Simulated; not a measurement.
`CNC[SeH]` + `[OH][Zn][SH]` → `C[S][Zn][OH]` + `NC[SeH]`  (substitution at a C–N bond)

Isolated molecules relaxed with PBE0-D4/def2-TZVP; ΔE leaves out vibrations. CCSD(T)/CBS adds triple-zeta CCSD(T) − MP2 to the extrapolated MP2 energy (def2 sets, frozen cores). For Se outer-core shells are correlated without core-valence functions, which leaves a few kJ/mol of doubt a bond. Scalar relativity is left out up to krypton. One conformer a species, not always the lowest.

| species | MP2/def2-QZVPP energy (Eh) |
| --- | --- |
| `CNC[SeH]` | -2535.37240 |
| `[OH][Zn][SH]` | -2252.52318 |
| `C[S][Zn][OH]` | -2291.74835 |
| `NC[SeH]` | -2496.14751 |

Q: Work out ΔE.

A: ΔE = (-2291.74835) + (-2496.14751) − (-2535.37240) − (-2252.52318) = -0.00028 Eh = -0.2 kcal/mol. CCSD(T)/CBS gives 0.0 kcal/mol.

Largest T1 diagnostic among the species: 0.016.

Wall-clock times of runs on species here: PBE0-D4/def2-TZVP vibrational analysis (2 runs), 43 s to 1.9 min each. They ran on 2 threads of AMD EPYC 7R13 or Arm Neoverse V1. Shared hosts; development build.
